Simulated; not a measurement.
Calculated with an electronic-structure code (gas phase, PBE0-D4/def2-TZVP geometries, no zero-point term in ΔE). CCSD(T)/CBS is the MP2 limit (def2-TZVPP, def2-QZVPP) plus CCSD(T) − MP2 in def2-TZVPP, frozen cores. This one scheme is used for every species. Double bonds are as drawn, so ΔE can hold a change between cis and trans. DFT in def2-TZVPP. Each species was taken in one conformer, which may not be the lowest.

Reaction (formal exchange of groups at a P–B bond): `NBPS` + `C/C=C\F` → `PS` + `C/C(BN)=C\F`

(1) Is it downhill or uphill in electronic energy at CCSD(T)/CBS, and by how much? (Estimate.)

(2) What do these levels give: ωB97X-V, PBE, r2SCAN, PBE0, SCS-MP2/def2-QZVPP, MP2/CBS(def2)? (An estimate is asked.)

Largest T1 diagnostic among the species: 0.014.

Results:

(1) The program gave: Downhill: ΔE = -0.24 eV.

(2) The calculation gave: ωB97X-V -0.24, PBE -0.21, r2SCAN -0.26, PBE0 -0.22, SCS-MP2/def2-QZVPP -0.26, MP2/CBS(def2) -0.26 eV.

Wall times of runs on species here: PBE0-D4/def2-TZVP vibrational analysis (2 runs), 20 s to 2.4 min each. They ran on 2 threads of Arm Neoverse V1. Shared hosts; development build.
